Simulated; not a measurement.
Computed with an electronic-structure code on PBE0-D4/def2-TZVP structures; ΔE is electronic, products minus reactants. CCSD(T)/CBS is the MP2 limit (def2-TZVPP, def2-QZVPP) plus CCSD(T) − MP2 in def2-TZVPP, frozen cores. DFT in def2-TZVPP. For Br, Ge outer-core shells are correlated without core-valence functions, which leaves a few kJ/mol of doubt a bond. Scalar relativity is left out up to krypton. Each species was taken in one conformer, which may not be the lowest.

Consider the substitution at a C–Ge bond: `[CH3][GeH]([F])[Br]` + `C[NH][AlH][SH]` → `C[N](C)[AlH][SH]` + `[F][GeH2][Br]`.

CCSD(T)/CBS gives +0.84 eV.

Question: Another level gave +0.77 eV. Which?
A. LDA (SPW92)/def2-TZVPP
B. r2SCAN0/def2-TZVPP
C. revPBE-D4/def2-TZVPP
D. ωB97X-V/def2-TZVPP

Answer: D. ωB97X-V 0.77, LDA (SPW92) 0.68, r2SCAN0 0.82, revPBE-D4 0.73 eV.

Largest T1 diagnostic among the species: 0.012.

Leaving LDA and LC-ωPBE aside and taking each functional with its dispersion term where it has one, the values, not all of them listed here, spread over 0.09 eV, from revPBE-D4 to r2SCAN0-D4. LDA lies −0.09 eV from PBE without D4. At CCSD(T), def2-SVP lies −0.23 eV from the extrapolated value and def2-TZVPP −0.03 eV.

CCSD(T)/CBS has its own doubt, a few kJ/mol and more with outer-core shells, so smaller differences from it don't rank the levels.

Wall-clock times of runs on species here (5 to 13 atoms): revPBE-D4/def2-TZVPP single point (4 runs), 1.6 to 12 s each on 2 to 4 threads, plus one NVIDIA H100 GPU for one of the runs; PBE0-D4/def2-TZVP vibrational analysis (3 runs), 77 s to 5.3 min each on 2 to 4 threads. They ran on various AMD EPYC and Arm Neoverse processors (where recorded). Some hosts and some GPUs were shared with other jobs. The program was a development build.
